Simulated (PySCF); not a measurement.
# Substituent chemical shifts

Parent skeleton `[CH2:1]1[SiH2:2][SiH2:3][SiH2:4][SiH2:5]1`; one hydrogen on atom 2 is replaced by X. Hydrogens on one atom are averaged.

One conformer, isolated molecule, non-relativistic. GFN2-xTB geometry; shieldings: GIAO PBE0/pcSseg-1; PySCF.

Shifts are taken against calculated references (same method and geometry level): ¹³C (σ = 186.93 ppm) and ²⁹Si (σ = 349.16 ppm) and ¹H (σ = 31.72 ppm) vs TMS.

Parent (X = H): C1 -11.0, Si2 -67.1, Si3 -125.1, Si4 -125.1, Si5 -67.1, H(C1) 0.06, H(Si2) 4.15, H(Si3) 3.41, H(Si4) 3.41 ppm. Effects are Δδ = δ(X) − δ(H), positive for deshielding.

Q: Give Δδ (ppm) for X = OCHO, NHSiH3, NHCHO, NHCH3, propynyl, COOCH3, SH, COCH3, nPr.

A: 
| X | SMILES | C1 | Si2 | Si3 | Si4 | Si5 | H(C1) | H(Si2) | H(Si3) | H(Si4) |
| --- | --- | --- | --- | --- | --- | --- | --- | --- | --- | --- |
| OCHO | O=CO[Si@@H]1C[SiH2][SiH2][SiH2]1 | +9.5 | +87.3 | +3.8 | +7.6 | +2.1 | +0.03 | +1.52 | +0.07 | +0.24 |
| NHSiH3 | [SiH3]N[Si@@H]1C[SiH2][SiH2][SiH2]1 | +8.7 | +57.3 | -2.7 | -1.6 | -3.0 | -0.03 | +1.60 | +0.04 | +0.05 |
| NHCHO | O=CN[Si@H]1C[SiH2][SiH2][SiH2]1 | +8.4 | +51.4 | +5.2 | +7.4 | +3.1 | -0.12 | +1.01 | +0.08 | +0.22 |
| NHCH3 | CN[Si@@H]1C[SiH2][SiH2][SiH2]1 | +6.1 | +58.3 | -15.5 | +2.3 | -8.1 | +0.16 | +1.15 | -0.18 | +0.05 |
| propynyl | CC#C[Si@@H]1C[SiH2][SiH2][SiH2]1 | +6.7 | +11.1 | +3.4 | +1.1 | -2.1 | +0.25 | +0.54 | +0.02 | +0.01 |
| COOCH3 | COC(=O)[Si@H]1C[SiH2][SiH2][SiH2]1 | +2.5 | +23.1 | +7.0 | +4.8 | -3.6 | +0.05 | +0.76 | -0.01 | +0.23 |
| SH | S[Si@H]1C[SiH2][SiH2][SiH2]1 | +12.6 | +54.6 | +3.9 | -0.3 | -3.4 | +0.02 | +1.62 | +0.07 | +0.08 |
| COCH3 | CC(=O)[Si@@H]1C[SiH2][SiH2][SiH2]1 | +2.2 | +19.3 | +6.8 | +5.3 | -4.5 | -0.04 | +0.80 | -0.12 | +0.26 |
| nPr | CCC[Si@H]1C[SiH2][SiH2][SiH2]1 | +2.0 | +39.4 | -6.0 | +2.9 | +1.0 | +0.01 | +0.38 | -0.09 | +0.02 |

Q: Which position responds most, and to which substituents?

A: Si2: from +11.1 ppm with propynyl to +87.3 ppm with OCHO.

Cost: 10 timed runs behind this (PBE0/pcSseg-1 NMR shielding; inputs of 15 to 24 atoms) took 34 to 89 s of wall time each (median 48 s), on one thread of Arm Neoverse N1 or Arm Neoverse V1. The hosts were shared with other jobs, which can slow a run.
